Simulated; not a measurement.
W(C6H5CF3)(CO)3 (C10H5F3O3W). Charge 0, multiplicity 3. Geometry PBE-D4/def2-SVP.

Cartesian coordinates in Å:
```
W -0.5991 0.6349 0.4994
C 0.4879 -1.2767 -0.1368
C 0.3400 -2.6215 0.5085
F -0.9384 -3.0698 0.4340
F 0.6947 -2.5848 1.8179
F 1.1219 -3.5624 -0.0842
C 1.5637 -0.3785 0.2652
C 1.7593 0.8318 -0.4296
C 1.0510 1.1326 -1.6462
C -0.0767 0.2962 -1.9664
C -0.3068 -0.9276 -1.3076
H 2.1628 -0.6223 1.1527
H 2.5291 1.5266 -0.0623
H 1.1986 2.0918 -2.1570
H -0.7416 0.5755 -2.7972
H -1.1312 -1.5861 -1.6123
C -0.9859 2.6017 0.2173
O -1.2003 3.7312 0.0326
C -0.3840 1.1232 2.4179
O -0.2366 1.3766 3.5489
C -2.5766 0.4356 0.6185
O -3.7318 0.2721 0.6864
```

In the def2 sets W takes a core potential; there is no spin–orbit coupling. LC-ωPBE has ω = 0.4 bohr⁻¹. Single mean-field runs in def2-TZVP are fitted with def2-universal-jkfit. At PBE0-D4/def2-TZVP a singlet of charge 0 lies 2.23 eV below the triplet, each at its own geometry.

Estimate the α-spin orbital energies around the gap (eV) with PBE-D4/def2-TZVP, r2SCAN-D4/def2-TZVP, PBE0-D4/def2-TZVP, r2SCAN0-D4/def2-TZVP, LC-ωPBE/def2-TZVP.


```tsv
orbital	PBE-D4/def2-TZVP	r2SCAN-D4/def2-TZVP	PBE0-D4/def2-TZVP	r2SCAN0-D4/def2-TZVP	LC-ωPBE/def2-TZVP
HOMO−5	-8.51	-8.90	-9.90	-10.18	-12.65
HOMO−4	-8.41	-8.70	-9.66	-9.85	-12.39
HOMO−3	-6.13	-6.31	-7.07	-7.28	-9.36
HOMO−2	-5.98	-6.24	-7.02	-7.23	-9.24
HOMO−1	-5.91	-6.16	-6.92	-7.11	-9.14
HOMO	-3.72	-3.94	-4.62	-4.81	-6.86
LUMO	-2.78	-2.65	-1.93	-1.84	0.21
LUMO+1	-2.19	-2.06	-1.33	-1.26	0.79
LUMO+2	-2.09	-1.95	-1.21	-1.13	0.93
LUMO+3	-1.48	-1.29	-0.47	-0.35	1.80
LUMO+4	-1.03	-0.86	-0.10	-0.02	2.09
LUMO+5	-0.83	-0.56	0.09	0.30	2.23
β HOMO	-5.77	-5.94	-6.70	-6.84	-8.88
β LUMO	-5.09	-4.95	-4.18	-4.08	-1.78
```

Wall-clock times with 22 atoms in the input: PBE-D4/def2-TZVP single point, 9.5 s; PBE0-D4/def2-TZVP single point, 10 s; r2SCAN-D4/def2-TZVP single point, 11 s; r2SCAN0-D4/def2-TZVP single point, 12 s; LC-wPBE/def2-TZVP single point, 12 s. They ran on one NVIDIA H100 GPU, with 2 threads of AMD EPYC 7R13. Each time covers all that its run computed. The hosts and some GPUs were shared, and the program was a development build.
